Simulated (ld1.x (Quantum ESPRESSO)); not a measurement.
**How hard is this Ba TM potential?**

| Quantity | Value |
| --- | --- |
| Element | barium |
| Generator | ld1.x (Quantum ESPRESSO) 7.5 |
| Type | norm-conserving Troullier–Martins (Kleinman–Bylander form) |
| Functional | PBE |
| Relativity | scalar-relativistic |
| Frozen core | [Kr] 4d10 5s2 |
| Valence charge | 8 |
| Reference configuration | 5p6 5d0 6s1.5 6p0.5 |
| Partial waves | 6s (bound): rc 4.00 bohr; 5p (bound): rc 1.85 bohr; 5d (bound, empty): rc 2.90 bohr |
| Local potential | all-electron potential smoothed inside 3.80 bohr (lloc = -1) |
| Core correction | a·sin(br)/r model core, default radius (core density twice the valence density) |

Occupied shells without a wave of their own: 6p. They enter only through the test configuration that unscreens the potential, and ld1.x also counts them in the model core charge.

The pseudo-atom Hamiltonian at the reference potential is diagonalised in spherical Bessel functions j_l(qr) that vanish at 20 bohr, with q² up to the cutoff. All-electron valence levels (Ry): 6s -0.2597, 5p -1.4192, 6p -0.1105, 5d -0.1791.

Q: How do the lowest levels (Ry) of each channel move with the cutoff, and are there ghosts?

A:

```csv
cutoff (Ry),s #1,s #2,p #1,p #2,d #1,f #1,Σ f·Δε (mRy)
8,-0.3670,-0.2596,-1.3665,-0.1051,-0.1739,0.0685,317.1
10,-0.3691,-0.2596,-1.3673,-0.1052,-0.1780,0.0685,312.6
15,-0.3691,-0.2597,-1.3938,-0.1061,-0.1791,0.0685,153.2
18,-0.3691,-0.2597,-1.4056,-0.1065,-0.1791,0.0685,81.7
25,-0.3691,-0.2597,-1.4171,-0.1069,-0.1791,0.0685,12.5
30,-0.3691,-0.2597,-1.4175,-0.1069,-0.1791,0.0685,10.5
35,-0.3691,-0.2597,-1.4177,-0.1069,-0.1791,0.0685,9.0
45,-0.3691,-0.2597,-1.4188,-0.1070,-0.1791,0.0685,2.6
50,-0.3691,-0.2597,-1.4190,-0.1070,-0.1791,0.0685,1.1
60,-0.3691,-0.2597,-1.4191,-0.1070,-0.1791,0.0685,0.4
70,-0.3691,-0.2597,-1.4192,-0.1070,-0.1791,0.0685,0.3
400,-0.3691,-0.2597,-1.4192,-0.1070,-0.1791,0.0685,0.0
```

Result: ghost state, extra bound levels that the all-electron valence spectrum of the same l lacks: s at -5.0 eV (a true bound ghost makes a file unfit for plane-wave use); 10 mRy is reached at 35 Ry and 1 mRy at 55 Ry.

Note: ghost state, extra bound levels that the all-electron valence spectrum of the same l lacks: s at -5.0 eV. A true bound ghost makes a file unfit for plane-wave use. ld1.x takes every shell without a wave as core, so the model core holds the 6p electrons as well and exchange and correlation see them twice. This cancels in the reference configuration, but the file is broken for other ones, and its errors say nothing about a proper core correction. 2 of 7 tests not solved or not reliable.

Time and hardware: the calculation behind this took 1.8 s on one thread (processor not recorded).
